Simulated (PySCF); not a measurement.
The PySCF input:
```python
from pyscf import gto, scf, dft

mol = gto.Mole()
mol.atom = '''
    C    -1.021466    0.467068    0.140557
    S     0.490583   -0.307596   -0.060362
    H    -1.878390   -0.165556    0.030067
    H    -1.101559    1.518340   -0.043332
    H     1.259417    0.766349    0.135711
'''
mol.basis = '6-31g'
mol.charge = 0
mol.spin = 1
mol.verbose = 3
mol.build()

mf = dft.UKS(mol)
mf.xc = 'lda,vwn'
mf.kernel()
```

Q: Estimate the number of basis functions that SVWN5/6-31G in PySCF returns for this input.

A: 28

Q: Predict the dipole moment from SVWN5/6-31G.

A: 1.37 D

Q: Give the total energy at the level SVWN5/6-31G.

A: -436.2030 Eh

Q: Estimate the nuclear repulsion energy that SVWN5/6-31G returns for this input.

A: 51.0672 Eh

Q: Predict the Mulliken (on the basis functions themselves) charges in atom order from SVWN5/6-31G.

A: C1 -0.63, S2 0.15, H3 0.20, H4 0.19, H5 0.09

These values belong to the state on which the SCF converged, which isn't shown to be the lowest.
